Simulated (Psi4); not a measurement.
Here is a job for Psi4.
```
memory 2 GB

molecule mol {
1 2
Cl    2.075346    0.354900    0.018240
C     0.583097   -0.366983   -0.001026
C    -0.583097    0.366983    0.001026
Cl   -2.075346   -0.354900   -0.018240
H     0.558084   -1.455093   -0.015529
H    -0.558084    1.455093    0.015529
}

set {
  basis aug-cc-pvdz
  reference uks
}

energy('b3lyp')
print_variables()
```

**Question.** What does this run give for the number of basis functions, nuclear repulsion energy, total energy, <S^2>?

**Answer.** 
The number of basis functions is 118 and the nuclear repulsion energy is 178.7439 Eh. The total energy is -997.491327 Ha and the <S^2> is 0.753.

These values belong to the state on which the SCF converged, which isn't shown to be the lowest.
